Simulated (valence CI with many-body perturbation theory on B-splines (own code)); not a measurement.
Questions on Mc⁸¹⁺

Method: configuration interaction combined with many-body perturbation theory (CI+MBPT): six valence electrons over a frozen Dirac-Fock core [Ar] 3d10, radial functions for each j: 9 s, 9 p, 8 d, 6 f, 3 g, 1 h, with the one-electron correlation potential Σ1 (screened to all orders), the two-electron term Σ2, the three-electron term Σ3, Breit, model QED; selected single and double excitations, second order for the rest, scaled by the run's own slope (own B-spline code, finite nucleus).

No measured spectrum was set against this ion. As an estimate, large intervals hold to a few tenths of a per cent, small ones and those within an open d or f shell to about a per cent. Among the levels kept, up to 740 cm⁻¹ of a level comes from second order outside the variational space, and about a tenth of that is noise between levels of different J, which matters for small intervals. The start configuration was taken from a lighter ion of the sequence.

Levels are named by their leading jj configuration (3d3/2^4 stands for four electrons in 3d with j = 3/2), which in mixed levels can hold well under half, so a name can repeat and another be missing.

Rates and lifetimes use the calculated energies. Strong lines usually hold to 10 to 20 %, long lifetimes can be off by a factor of two.

Q: What is the ground level?

A: (4s^2 4p1/2^2 4p3/2^2) J=2, composition 67 % 4s2 4p4 3P + 33 % 4s2 4p4 1D, g = 1.321.

Q: What are the static dipole polarisabilities of the lowest levels?

A: (4s^2 4p1/2^2 4p3/2^2) J=2 0.00347; (4s^2 4p1/2^2 4p3/2^2) J=0 0.00346 bohr³, of which the core gives 0.000241.

Q: Where does the other parity begin?

A: At (4s^2 4p1/2^2 4p3/2 4d3/2) J=2, 311.2 eV.

Q: How well does LS coupling describe the low levels?

A: Among the lowest 20 levels the leading LS term, summed over configurations, holds 42 % on average. For single configurations the figures are 41 % in LS and 95 % in jj coupling. Terms mix most in the J = 2 level at 836.7 eV, where the leading one holds 23 %.

Q: Among levels below 1293.3 eV, which E1 lines absorb most strongly from the ground level?

A: to (4s^2 4p1/2^2 4p3/2 4d5/2) J=3 at 2.326 nm, f = 0.514; to (4s^2 4p1/2^2 4p3/2 4d5/2) J=2 at 2.406 nm, f = 0.147; to (4s^2 4p1/2^2 4p3/2 4d3/2) J=2 at 3.983 nm, f = 0.0140.

The run behind this needed 9.6 min of wall time on one thread of Intel Xeon at 2.3 GHz. The host was shared, so the time is rough.
